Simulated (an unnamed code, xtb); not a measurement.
One start, two levels: LiO4, start arrangement: trapezoid, atoms in the order O-O-Li-O-O.

```xyz
5

O      0.6527    -1.3550     0.9948
O     -0.7992    -0.4733     0.8079
Li     0.5628    -0.1021    -0.1552
O     -0.8891     0.7797    -0.3422
O      0.4729     1.1508    -1.3053
```
Charge 0, spin multiplicity 2.

With GFN2-xTB as run in xtb the first stationary point (minimum) lies 127.7 kcal/mol below the start; the atoms rearrange to a network that is planar, 5 bonds (1 Li with 2 neighbours, 4 O with 2 neighbours); point group C2v.

Problem. What does B3LYP (VWN5)-D3(BJ)/def2-TZVP, unrestricted as run in the unnamed code give from the same start?

Solution. A different structure: the first stationary point (minimum) lies 124.7 kcal/mol below the start; the atoms rearrange to a network that is planar, 6 bonds (1 Li with 4 neighbours, 4 O with 2 neighbours); point group C2v.
Distances (Å): O1–O2 1.252, O1–Li3 1.973, O2–Li3 1.973, Li3–O4 1.845, Li3–O5 1.845, O4–O5 1.291; angles (°): O2–O1–Li3 71.5, O1–O2–Li3 71.5, O1–Li3–O2 37.0, O1–Li3–O4 177.9, O1–Li3–O5 141.1, O2–Li3–O4 141.0, O2–Li3–O5 178.1, O4–Li3–O5 40.9, Li3–O4–O5 69.5, Li3–O5–O4 69.5. The multiplicity was held at 2; other spin states were not compared, and one may lie lower.
GFN2-xTB: This xTB method has no spin polarisation; the multiplicity only sets the occupations.
B3LYP (VWN5)-D3(BJ): <S²> is 1.77 against 0.75 for a pure state, so the energy is that of a mixture of spin states. Bonds are judged by distance (1.2 times the sum of covalent radii, 1.32 for bridging hydrogen, 1.5 where pieces are held stiffly; atoms across a flat four-ring of two O, N, S or halogen bridges, and doubly bridged s-block atoms, are not joined).
